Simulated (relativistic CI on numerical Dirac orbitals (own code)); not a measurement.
## Electric-dipole transitions in Th74+

These numbers are calculated, not measured: Dirac-Coulomb-Breit CI, KLI orbitals optimised for each configuration, a model potential for QED, unscaled Slater integrals (own radial code, finite nucleus).

CI space (outside the closed core [Ne]): 3s²3p⁴, 3s²3p³3d, 3s3p⁵, 3p⁶, 3s3p⁴3d, 3s3p³3d², 3p⁵3d, 3s²3p²3d4p, 3s²3p³4s, 3s3p³3d4s, 3p⁵4s, 3s²3p³4p, 3s²3p²3d², 3s²3p3d³, 3s3p²3d³, 3s²3p3d²4s, 3s²3p3d²4p, 3p⁴3d², 3p³3d³, 3p³3d²4s, 3p³3d²4p. Double excitations out of closed p, d and f shells are left out; levels of such configurations are missing from the list, as are those of other unlisted configurations, and high levels can miss mixing partners.

| λ vac (nm) | Lower | Upper | A (s⁻¹) | E lower (eV) | E upper (eV) |
| --- | --- | --- | --- | --- | --- |
| 0.94598 | 3s²3p²3d² ³F2 [11] | 3s²3p3d³ ³D°1 [121] | 2.90e+13 | 618.65 | 1929.29 |
| 0.95395 | 3s²3p³3d ³D°2 [3] | 3s²3p²3d² ³D1 [63] | 2.50e+13 | 302.40 | 1602.08 |
| 0.95541 | 3s²3p⁴ ³P2 [1] | 3s²3p³3d ³D°1 [33] | 1.31e+13 | 0.00 | 1297.71 |
| 0.95651 | 3s²3p²3d² ¹G4 [15] | 3s²3p3d³ ¹F°3 [184] | 2.85e+13 | 849.30 | 2145.52 |
| 0.95984 | 3s²3p²3d² ³F3 [13] | 3s²3p3d³ ³D°2 [179] | 2.67e+13 | 829.39 | 2121.11 |
| 0.96024 | 3s²3p³3d ³F°3 [5] | 3s²3p²3d² ³D2 [64] | 2.74e+13 | 314.20 | 1605.38 |
| 0.96192 | 3s²3p³3d ³F°4 [7] | 3s²3p²3d² ³D3 [105] | 2.82e+13 | 505.56 | 1794.48 |
| 0.96213 | 3s²3p³3d ³D°3 [9] | 3s²3p²3d² ³P2 [114] | 2.82e+13 | 539.54 | 1828.19 |
| 0.96238 | 3s²3p²3d² ¹G4 [15] | 3s²3p3d³ ³F°4 [181] | 2.94e+13 | 849.30 | 2137.60 |
| 0.96443 | 3s²3p³3d ³F°3 [5] | 3s²3p²3d² ³F3 [62] | 3.53e+13 | 314.20 | 1599.77 |
| 0.96604 | 3s²3p³3d ³D°2 [3] | 3s²3p²3d² ³F2 [61] | 1.56e+13 | 302.40 | 1585.82 |
| 0.96631 | 3s²3p³3d ³D°2 [8] | 3s²3p²3d² ³P1 [106] | 2.97e+13 | 516.65 | 1799.72 |
| 0.96762 | 3s²3p³3d ³D°1 [10] | 3s²3p²3d² ¹D2 [116] | 2.38e+13 | 554.99 | 1836.32 |
| 0.96788 | 3s²3p⁴ ³P2 [1] | 3s²3p³3d ³S°1 [32] | 2.08e+13 | 0.00 | 1280.98 |
| 0.97094 | 3s²3p³3d ³D°3 [9] | 3s²3p²3d² ³F3 [111] | 2.12e+13 | 539.54 | 1816.49 |
| 0.97180 | 3s²3p³3d ³D°3 [9] | 3s²3p²3d² ³F4 [110] | 1.91e+13 | 539.54 | 1815.37 |
| 0.97294 | 3s²3p³3d ³F°4 [7] | 3s²3p²3d² ³F4 [101] | 2.68e+13 | 505.56 | 1779.88 |
| 0.97310 | 3s²3p³3d ³D°2 [8] | 3s²3p²3d² ¹D2 [104] | 1.89e+13 | 516.65 | 1790.76 |
| 0.97427 | 3s²3p³3d ³D°2 [8] | 3s²3p²3d² ³F3 [103] | 1.62e+13 | 516.65 | 1789.24 |
| 0.97479 | 3s²3p⁴ ¹S0 [2] | 3s²3p³3d ³D°1 [33] | 2.08e+13 | 25.80 | 1297.71 |
| 0.97486 | 3s²3p⁴ ³P2 [1] | 3s²3p³3d ³D°2 [31] | 2.29e+13 | 0.00 | 1271.81 |
| 0.97912 | 3s²3p³3d ³F°4 [7] | 3s²3p²3d² ³G5 [96] | 1.22e+13 | 505.56 | 1771.84 |
| 0.98282 | 3s²3p²3d² ³F2 [11] | 3s²3p3d³ ³F°2 [119] | 2.38e+13 | 618.65 | 1880.16 |
| 0.98438 | 3s²3p⁴ ³P2 [1] | 3s²3p³3d ³D°3 [30] | 1.45e+13 | 0.00 | 1259.51 |
| 0.99931 | 3s²3p³3d ³D°2 [3] | 3s3p⁴3d ³D2 [59] | 1.06e+13 | 302.40 | 1543.09 |
| 1.0085 | 3s²3p³3d ³D°2 [3] | 3s²3p²3d² ⁵G3 [56] | 9.44e+12 | 302.40 | 1531.77 |
| 1.0089 | 3s²3p³3d ³D°1 [4] | 3s3p⁴3d ³D2 [59] | 1.05e+13 | 314.15 | 1543.09 |
| 1.0113 | 3s²3p²3d² ¹G4 [15] | 3s²3p3d³ ³I°5 [170] | 1.18e+13 | 849.30 | 2075.33 |
| 1.0283 | 3s²3p²3d² ³F2 [11] | 3s3p³3d² ³G°3 [112] | 1.56e+13 | 618.65 | 1824.33 |
| 2.2979 | 3s²3p⁴ ³P2 [1] | 3s²3p³3d ³D°3 [9] | 1.43e+12 | 0.00 | 539.54 |

Terms are leading LS components. Brackets give the number of a level in order of energy, since labels repeat. The list gives strong lines, with weight on those to low levels, without lines whose two gauges differ by over a factor of 2.5, among the lowest 200 of 3382 levels, so that lines to higher ones, which can be the strongest, are missing. Levels whose partners in the same complex of configurations lie outside the list can be far off, and so can their lines. Rates are taken at the computed energies, electric ones in the length gauge.

At this charge energies of transitions that change n are usually good to better than 1 %, and those within a shell (Δn = 0) to a few per cent.

LS names give the leading component of a level, which can be under half, so a name can repeat, a term be missing and a line seem to break the LS rules.

Run time: the run behind this took 3.3 s on one thread of Arm Neoverse N1. The host was shared with other jobs, which can slow a run.
